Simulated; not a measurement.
Q: Charge is removed step by step from the 5d level of the californium ion Cf2+, starting from [Rn] 5f10. All-electron calculation, scalar-relativistic Kohn-Sham, r2SCAN, spin-unpolarised, spherical densities, finite nucleus; meta-GGA in the generalised Kohn-Sham scheme; Fermi nuclear charge, rms radius 5.84 fm (estimated from 0.836 A^(1/3) + 0.57 fm). Program: a radial shooting solver on a logarithmic mesh with Libxc functionals. At the starting occupation the eigenvalue is -143.09 eV. Estimate the energy to remove one whole electron from this level, the eigenvalue at the end, and how far E(n) bends from a straight line.

A: Delta-SCF 151.55 eV; final eigenvalue -160.83 eV; the deviation from the straight line is -2.220 eV at 0.5 electron removed, the largest on the grid computed. Slater's transition state (half an electron removed) gives 151.70 eV. Integrating minus the eigenvalue over the occupation (Janak's theorem) gives 151.79 eV. In this scalar-relativistic scheme the density is built from large components alone, so the theorem holds only approximately. The mean slope of the eigenvalue, de/dn, is 17.7 eV per electron.

Run times: 5 timed runs behind this took 0.21 to 0.22 s of wall time each (median 0.22 s), on one thread (processor not recorded).
